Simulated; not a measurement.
Born–Oppenheimer molecular dynamics of GaH3O (5 atoms, charge 0, multiplicity 1). It starts at the highest image of a converged band. Of that band: Neighbouring images differ by up to 1.5 eV, so the band resolves the path poorly. A vibrational analysis at the climbing image gives one clearly imaginary mode, 1258i cm⁻¹: a first-order saddle point.

Theory: RKS BLYP-D4/def2-TZVP.

```
ensemble                      : NVE (velocity Verlet)
time step                     : 0.5 fs
steps asked                   : 200
starting velocities drawn for : 300 K
seed                          : 3538
```

First frame:

```xyz
5
Properties=species:S:1:pos:R:3
Ga -0.963 0.471 -0.011
O 0.974 -0.136 -0.390
H -0.194 -0.374 -1.212
H -1.204 0.920 1.517
H 1.387 -0.880 0.097
```

(1) What does the run give?

(2) What happens to the structure?

(3) How do temperature and energy run in time?

Answers

(1) All steps were run.

| Item | Value |
| --- | --- |
| steps done | 200 |
| time covered | 100 fs |
| mean temperature over the second half | 3086 K |
| spread of the potential energy over the second half | 95.3 meV per atom |
| mean potential energy of the second half above the start | -216.2 meV per atom |

The conserved energy stayed within 0.42 meV per atom of its start (net change -0.22 meV per atom), so the integration is sound. The system heated up, since it started high on the potential surface and ran downhill. A run of 0.1 ps of so small a system gives no equilibrium averages. The orbitals stay closed-shell, which can raise the energy where a bond breaks towards radicals; this wasn't checked here.

(2) The step under study would form O2–H3 and break Ga1–O2, Ga1–H3. These pairs go: O2–H3 1.45 → 2.67 Å, Ga1–O2 2.07 → 1.64 Å, Ga1–H3 1.66 → 1.60 Å. In the last frame they stand as before the step (other bonds may differ from the relaxed reactants and products). It ends as one piece, GaH3O. Pairs count as bonded within 1.25 times the sum of covalent radii (0.12 Å more for H–H). Another seed would give other details.

(3) 
```json
{"time (fs)": "0.0", "T (K)": "300", "potential energy less start (eV)": "0.000", "conserved less start (meV/atom)": "0.00"}
{"time (fs)": "8.0", "T (K)": "444", "potential energy less start (eV)": "-0.056", "conserved less start (meV/atom)": "0.07"}
{"time (fs)": "16.0", "T (K)": "2965", "potential energy less start (eV)": "-1.034", "conserved less start (meV/atom)": "-0.09"}
{"time (fs)": "24.0", "T (K)": "3677", "potential energy less start (eV)": "-1.310", "conserved less start (meV/atom)": "-0.09"}
{"time (fs)": "32.0", "T (K)": "2912", "potential energy less start (eV)": "-1.013", "conserved less start (meV/atom)": "-0.08"}
{"time (fs)": "40.0", "T (K)": "2367", "potential energy less start (eV)": "-0.802", "conserved less start (meV/atom)": "0.01"}
{"time (fs)": "48.0", "T (K)": "2841", "potential energy less start (eV)": "-0.985", "conserved less start (meV/atom)": "-0.02"}
{"time (fs)": "56.0", "T (K)": "4296", "potential energy less start (eV)": "-1.551", "conserved less start (meV/atom)": "-0.30"}
{"time (fs)": "64.0", "T (K)": "2564", "potential energy less start (eV)": "-0.878", "conserved less start (meV/atom)": "-0.03"}
{"time (fs)": "72.0", "T (K)": "2438", "potential energy less start (eV)": "-0.830", "conserved less start (meV/atom)": "-0.20"}
{"time (fs)": "80.0", "T (K)": "1473", "potential energy less start (eV)": "-0.455", "conserved less start (meV/atom)": "-0.11"}
{"time (fs)": "88.0", "T (K)": "3234", "potential energy less start (eV)": "-1.138", "conserved less start (meV/atom)": "-0.01"}
{"time (fs)": "96.0", "T (K)": "4795", "potential energy less start (eV)": "-1.743", "conserved less start (meV/atom)": "-0.07"}
```

Time of the run: 5.1 min on 2 threads of Arm Neoverse N1, with other jobs on the host, peak memory 0.14 GiB.
